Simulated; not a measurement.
Reactions of CH$_{4}$Cl$_{2}$SSi (`CS[SiH](Cl)Cl`).

Calculated with an electronic-structure code (gas phase, PBE0-D4/def2-TZVP geometries, no zero-point term in ΔE). CCSD(T)/CBS is the MP2 limit (def2-TZVPP, def2-QZVPP) plus CCSD(T) − MP2 in def2-TZVPP, frozen cores. This one scheme is used for every species, atoms too. No spin–orbit coupling; open shells (•) take unrestricted orbitals. Spin–orbit coupling would lower the free atoms: a little for C, Cl, S, Si. For Ge outer-core shells are correlated without core-valence functions, so the limit isn't a true one: a few kJ/mol of doubt a bond, and 10 to 20 or more in all where bonds break to atoms. Scalar relativity is left out up to krypton. One conformer a species, not always the lowest.

```csv
reaction,CCSD/CBS(def2) (kcal/mol)
`CS[SiH](Cl)Cl` + `C=C[SiH2]S` → `C=C[SiH2]S[SiH](Cl)Cl` + CH₃SH,-0.9
`CS[SiH](Cl)Cl` → C• + 2 Cl• + 4 H• + S• + Si•,721.0
`CS[SiH](Cl)Cl` + `[NH2][GeH2][Cl]` → `[Cl][GeH2][NH][SiH](Cl)Cl` + CH₃SH,-2.5
`CS[SiH](Cl)Cl` + `N[SiH](F)F` → `F[SiH](F)N[SiH](Cl)Cl` + CH₃SH,-1.6
`CS[SiH](Cl)Cl` → `CS[Si]Cl` + HCl,57.1
`CS[SiH](Cl)Cl` + H₂O → `O[SiH](Cl)Cl` + CH₃SH,-10.8
`CS[SiH](Cl)Cl` → `[CH2]` (triplet) + `S[SiH](Cl)Cl`,99.6
`CS[SiH](Cl)Cl` + NH₃ → `CS[SiH](N)Cl` + HCl,8.4
`CS[SiH](Cl)Cl` + `O[SiH2]O` → `O[SiH2]O[SiH](Cl)Cl` + CH₃SH,-15.8
`CS[SiH](Cl)Cl` + `BO[SiH2]S` → `BO[SiH2]SC` + `S[SiH](Cl)Cl`,1.4
```

Question: Give the CCSD(T)/CBS values in the same order. (Best estimate.)

Answer: Computed: -1.2, 733.5, -1.9, -1.0, 56.6, -9.7, 102.6, 8.7, -14.7, 1.5 kcal/mol.

Largest T1 diagnostic: 0.014, for `CS[Si]Cl`.

Wall times of runs on species here (2 to 13 atoms): PBE0-D4/def2-TZVPP single point (20 runs), 0.2 to 9.5 s each on 2 to 4 threads, plus one NVIDIA H100 GPU for 4 of the runs; PBE0-D4/def2-TZVP vibrational analysis (14 runs), 0.8 s to 8.4 min each on 2 to 4 threads. They ran on various AMD EPYC, Arm Neoverse and Intel Xeon processors (where recorded). Some hosts and some GPUs were shared, so the times are rough. The program was a development build.
